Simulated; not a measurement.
Problem. Species: Po II. Configuration: [Hg] 6p3. All-electron calculation, scalar-relativistic Kohn-Sham, B86b exchange with PBE correlation, spin-polarised, spherical densities, point nucleus; open shells are filled with parallel spins first (spin-orbit coupling, left out, can overturn this in heavy ions). Program: a radial shooting solver on a logarithmic mesh with Libxc functionals. Some entries of the table are withheld. Estimate them.

orbital  occ.  eigenvalue (eV)  <1/r> (bohr^-1)
1s up       1        -93306.34            105.4
1s down     1        -93306.29            105.4
2s up       1        -16846.61            24.76
2s down     1        -16846.60            24.76
2p up       3        -14366.39            21.54
2p down     3        -14366.35            21.54
3s up       1        -4095.118            9.170
3s down     1        -4095.089            9.170
3p up       3        -3389.268            8.241
3p down     3        -3389.235            8.241
3d up       5        -2692.667            7.718
3d down     5        -2692.637            7.718
4s up       1        -958.9761            3.961
4s down     1        -958.9265            3.961
4p up       3        -727.8412            3.546
4p down     3        -727.7884            3.546
4d up       5        -467.4252            3.193
4d down     5        -467.3655            3.193
4f up       7        -181.5900            2.814
4f down     7        -181.5220            2.814
5s up       1        -180.3976            1.693
5s down     1        -180.2506            1.693
5p up       3        -114.6721              (1)
5p down     3        -114.5242              (2)
5d up       5         -41.7850              (3)
5d down     5         -41.3984              (4)
6s up       1              (5)           0.6331
6s down     1              (6)           0.6441
6p up       3         -13.7838           0.4835
6p down     0         -11.6627           0.4829

Solution. 
(1) 5p up <1/r> (bohr^-1): 1.453
(2) 5p down <1/r> (bohr^-1): 1.454
(3) 5d up <1/r> (bohr^-1): 1.115
(4) 5d down <1/r> (bohr^-1): 1.123
(5) 6s up eigenvalue (eV): -25.6819
(6) 6s down eigenvalue (eV): -23.8615

Cost: the calculation behind this needed 0.44 s on one thread (processor not recorded).
